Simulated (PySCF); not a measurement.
From one molecule to another.

First species: CH10OSSi4.
Atom-mapped SMILES: `[SiH3:1][O:2][SiH2:3][Si@@H:4]1[CH2:5][SiH2:6][S:7]1` (hydrogens: H8, H9, H10 on Si1; H11, H12 on Si3; H13 on Si4; H14, H15 on C5; H16, H17 on Si6)

Cartesian coordinates in Å at the GFN2-xTB level; atoms count from 1:
```xyz
17
CH10OSSi4 angstrom
Si     3.6102   -0.0167    0.7685
O      2.1554    0.1543    0.0731
Si     1.1053    0.2818   -1.1580
Si    -0.8441    0.7802   -0.0542
C     -1.9416   -0.6667    0.5806
Si    -3.4351   -0.3176   -0.5563
S     -2.4281    1.3373   -1.4819
H      4.5129   -0.6657   -0.1789
H      4.0571    1.3316    1.1053
H      3.3492   -0.8441    1.9426
H      1.6228    1.2981   -2.0784
H      1.1301   -1.0099   -1.8602
H     -0.8739    1.8509    0.9561
H     -2.1839   -0.6065    1.6394
H     -1.5058   -1.6505    0.4168
H     -3.7043   -1.3644   -1.5315
H     -4.6333    0.1199    0.1445
```

Second species: C5H4ClFO.
SMILES: `C=C/C=C(/Cl)C(=O)F`

Levels: CAM-B3LYP/def2-SVPD for dipole moment, HOMO energy, LUMO energy, HOMO–LUMO gap, static isotropic polarisability and electronic spatial extent ⟨r²⟩ about the centre of nuclear charge; TDDFT CAM-B3LYP/def2-SVPD for lowest singlet excitation; TDA CAM-B3LYP/def2-SVPD for lowest triplet excitation (Tamm–Dancoff); GFN2-xTB for rotational constant A and rotational constant C. Geometries: GFN2-xTB. Each species is one conformer at its optimised geometry, gas phase, non-relativistic unless stated. Electronic properties by PySCF.

Dipoles, sizes and rotational constants follow the conformer. The torsions of the flexible species, by atom-mapped SMILES:
- `[SiH3:1][O:2][SiH2:3][Si@@H:4]1[CH2:5][SiH2:6][S:7]1`: Si1–O2–Si3–Si4 -173°, O2–Si3–Si4–C5 -88°
- `[CH2:1]=[CH:2]/[CH:3]=[C:4](/[Cl:5])[C:6](=[O:7])[F:8]`: C1–C2–C3–C4 180°, C3–C4–C6–O7 0°

Values for the first species:

* Dipole moment: 2.51 D
* HOMO energy: -8.13 eV
* LUMO energy: -0.18 eV
* HOMO–LUMO gap: 7.95 eV
* Lowest singlet excitation: 4.90 eV
* Lowest triplet excitation (Tamm–Dancoff): 4.59 eV
* Static isotropic polarisability: 137.8 au
* Electronic spatial extent ⟨r²⟩ about the centre of nuclear charge: 2835 bohr²
* Rotational constant A: 2.837 GHz
* Rotational constant C: 0.387 GHz

Task: Estimate the same properties for the second species, and the change in each.

Result: 
| property | first | second | second less first |
| --- | --- | --- | --- |
| dipole moment | 2.51 D | 3.74 D | +1.23 D |
| HOMO energy | -8.13 eV | -8.69 eV | -0.56 eV |
| LUMO energy | -0.18 eV | -1.79 eV | -1.61 eV |
| HOMO–LUMO gap | 7.95 eV | 6.90 eV | -1.05 eV |
| lowest singlet excitation | 4.90 eV | 4.53 eV | -0.37 eV |
| lowest triplet excitation (Tamm–Dancoff) | 4.59 eV | 2.48 eV | -2.11 eV |
| static isotropic polarisability | 137.8 au | 86.5 au | -51.3 au |
| electronic spatial extent ⟨r²⟩ about the centre of nuclear charge | 2835 bohr² | 1284 bohr² | -1551 bohr² |
| rotational constant A | 2.837 GHz | 2.474 GHz | -0.363 GHz |
| rotational constant C | 0.387 GHz | 0.817 GHz | +0.430 GHz |

On the first: The principal polarisabilities are 117.6, 127.5 and 168.2 au; their mean is the isotropic value. A dipole of 2.51 D is allowed in C1, and pure rotational transitions are dipole-allowed.

On the second: The polarisability is 12.81 Å³ as a volume (1 au = 0.148185 Å³), or 1.27 au for each of the 68 electrons. The vertical singlet–triplet gap S1 − T1 is 2.05 eV (TDDFT singlet less Tamm–Dancoff triplet; S1: HOMO→LUMO, weight 0.98; T1: HOMO→LUMO, weight 0.93).

Timing: of two timed runs behind this (TDDFT CAM-B3LYP/def2-SVPD; inputs of 12 to 17 atoms), the shorter took 1.8 min of wall time and the longer 2 min, on one thread of Arm Neoverse N1 (where recorded). Some hosts were shared with other jobs, which can slow a run.
